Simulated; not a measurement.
Values are calculated unless marked as measured or tabulated.
Ra V, configuration [Hg] 6p4.

Code: a radial shooting solver on a logarithmic mesh with Libxc functionals. Model: Dirac Kohn-Sham, revPBE, spin-unpolarised, spherical densities, finite nucleus; open shells fill j = l - 1/2 first; Fermi nuclear charge, rms radius 5.7211 fm.

Energy parts (hartree):
part                       energy
total                 -25035.8843
kinetic                29957.7075
electron-nucleus      -63887.2623
Hartree                 9334.5384
exchange-correlation    -440.8680

Orbitals (lengths in bohr, moments of r in powers of bohr):
orbital  occ.  eigenvalue (hartree)       <r^4>
1s1/2       2             -3819.714   2.478e-07
2s1/2       2             -702.4342  0.00003437
2p1/2       2             -676.8657  0.00001988
2p3/2       4             -563.8677  0.00003509
3s1/2       2             -175.2363    0.001227
3p1/2       2             -163.5210    0.001048
3p3/2       4             -137.7997    0.001588
3d3/2       4             -118.7687    0.001019
3d5/2       6             -113.4339    0.001150
4s1/2       2             -44.00830     0.02562
4p1/2       2             -38.78375     0.02640
4p3/2       4             -32.23603     0.03880
4d3/2       4             -23.78091     0.04214
4d5/2       6             -22.56422     0.04702
4f5/2       6             -11.49818     0.05609
4f7/2       8             -11.19561     0.05927
5s1/2       2             -10.20987      0.5077
5p1/2       2              -8.26417      0.6312
5p3/2       4              -6.82703      0.9418
5d3/2       4              -3.99215       1.792
5d5/2       6              -3.78667       2.025
5f5/2       0              -1.08399       23.22
5f7/2       0              -1.06730       24.82
6s1/2       2              -2.54795       12.25
6p1/2       2              -1.99987       19.05
6p3/2       2              -1.75405       28.12
7s1/2       0              -1.00292       212.2

The highest occupied level is 6p3/2 at -47.730 eV. The density falls to 0.001 e/bohr^3 at r = 3.53 bohr. Summed over all electrons, <r^2> = 44.93 bohr^2, which gives a Langevin (diamagnetic) susceptibility term of -35.6 x 10^-6 cm^3/mol. For comparison, the ionisation energy in NIST's Atomic Spectra Database is 53 eV (theoretical). In exact Kohn-Sham theory the highest level is minus the ionisation energy, but local and semilocal functionals leave it too shallow, through self-interaction and a potential that decays too fast; potentials with the right tail come closer. The electron density at the nucleus is 4.437e+06 e/bohr^3.

Beside tabulated values, note that spin-unpolarised runs miss the spin-polarisation part of the exchange energy of open shells.

Timing: the run behind this took 0.24 s on one thread (processor not recorded).
